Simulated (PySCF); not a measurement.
## Level dependence for `InChI=1S/CBr3F/c2-1(3,4)5`

Cartesian coordinates in Å; atom numbers follow the order of the lines, from 1:
```xyz
5

F    -1.111   -0.111   -0.893
C    -0.076   -0.020   -0.072
Br    1.430   -0.930   -0.877
Br   -0.547   -0.855    1.610
Br    0.334    1.852    0.197
```

Two-component X2C with spin–orbit coupling, PySCF, PBE0-D3(BJ)/def2-SVP geometry. At PBE/pcSseg-1 (x2c-TZVPall-2c with free s on Br), spin–orbit X2C: σ(Br, atom 3), ppm = 1300; σ(C2), ppm = 126.7; Vzz(Br, atom 3), au = 8.676.

Problem. How do these values move with PBE0/pcJ-1 (dyall-v2z on Br), spin–orbit X2C; PBE0/pcJ-2 (dyall-v3z on Br), spin–orbit X2C; B3LYP/pcJ-1 (dyall-v2z on Br), spin–orbit X2C; BHandHLYP/pcJ-1 (dyall-v2z on Br), spin–orbit X2C; KT2/pcJ-1 (dyall-v2z on Br), spin–orbit X2C; PBE/pcJ-1 (dyall-v2z on Br), spin–orbit X2C?

Solution. 
```
                                            level  σ(Br, atom 3), ppm  σ(C2), ppm  Vzz(Br, atom 3), au  basis functions
     PBE0/pcJ-1 (dyall-v2z on Br), spin–orbit X2C                1430       142.6                9.125              303
     PBE0/pcJ-2 (dyall-v3z on Br), spin–orbit X2C                1437       137.5                9.008              486
    B3LYP/pcJ-1 (dyall-v2z on Br), spin–orbit X2C                1335       138.5                9.235              303
BHandHLYP/pcJ-1 (dyall-v2z on Br), spin–orbit X2C                1516       148.6                9.492              303
      KT2/pcJ-1 (dyall-v2z on Br), spin–orbit X2C                1274       156.2                8.591              303
      PBE/pcJ-1 (dyall-v2z on Br), spin–orbit X2C                1265       138.0                8.846              303
```

σ(Br, atom 3), ppm: from 1265 (PBE/pcJ-1 (dyall-v2z on Br), spin–orbit X2C) to 1516 (BHandHLYP/pcJ-1 (dyall-v2z on Br), spin–orbit X2C). σ(C2), ppm: from 126.7 (PBE/pcSseg-1 (x2c-TZVPall-2c with free s on Br), spin–orbit X2C) to 156.2 (KT2/pcJ-1 (dyall-v2z on Br), spin–orbit X2C). Vzz(Br, atom 3), au: from 8.591 (KT2/pcJ-1 (dyall-v2z on Br), spin–orbit X2C) to 9.492 (BHandHLYP/pcJ-1 (dyall-v2z on Br), spin–orbit X2C).

Cost: 7 timed runs behind this (inputs of 5 atoms) took 50 s to 14 min of wall time each (median 4.1 min), on 1 to 2 threads of Arm Neoverse V1 or Intel Xeon Platinum 8488C. Of these: KT2/pcJ-1 Br:dyall-v2z NMR shielding, 50 s on one thread; PBE/pcJ-1 Br:dyall-v2z NMR shielding, 58 s on one thread; B3LYP/pcJ-1 Br:dyall-v2z NMR shielding, 4.1 min on one thread; BHandHLYP/pcJ-1 Br:dyall-v2z NMR shielding, 4.8 min on one thread; PBE0/pcJ-1 Br:dyall-v2z NMR shielding, 6.5 min on one thread; PBE0/pcJ-2 Br:dyall-v3z NMR shielding, 14 min on 2 threads. This isn't a like-for-like benchmark. The hosts were shared with other jobs, which can slow a run.
